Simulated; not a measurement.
Polarisability of the berkelium ion Bk+, [Rn] 5f9 7s1, at imaginary frequency. Calculated with a radial shooting solver on a logarithmic mesh with Libxc functionals: scalar-relativistic Kohn-Sham, LDA (Slater exchange, Perdew-Wang correlation), spin-unpolarised, spherical densities, finite nucleus; Fermi nuclear charge, rms radius 5.82 fm (estimated from 0.836 A^(1/3) + 0.57 fm). Response by self-consistent Sternheimer equations with the Hartree and adiabatic LDA kernel, the relativistic mass of each level held fixed and spin-orbit coupling left out.

w (hartree)  alpha1(iw) (bohr^3)
0.00266                    52.00
0.0143                     51.70
0.0360                     50.11
0.0697                     45.67
0.118                      37.70
0.186                      28.07
0.280                      19.70
0.413                      13.77
0.605                      9.792
0.892                      6.921
1.35                       4.625
2.12                       2.769
3.59                       1.397
6.94                      0.5292
17.5                      0.1177

Static values: alpha1 = 52.01 bohr^3 (7.707 angstrom^3; uncoupled 94.95). C6 = 475.3, triple-dipole C9 = 16270 atomic units. One-pole (London) frequency 4 C6 / (3 alpha1^2) = 0.234 hartree, against 0.350 for minus the highest occupied eigenvalue.

Time and hardware: the run behind this took 1.2 s on one thread (processor not recorded).
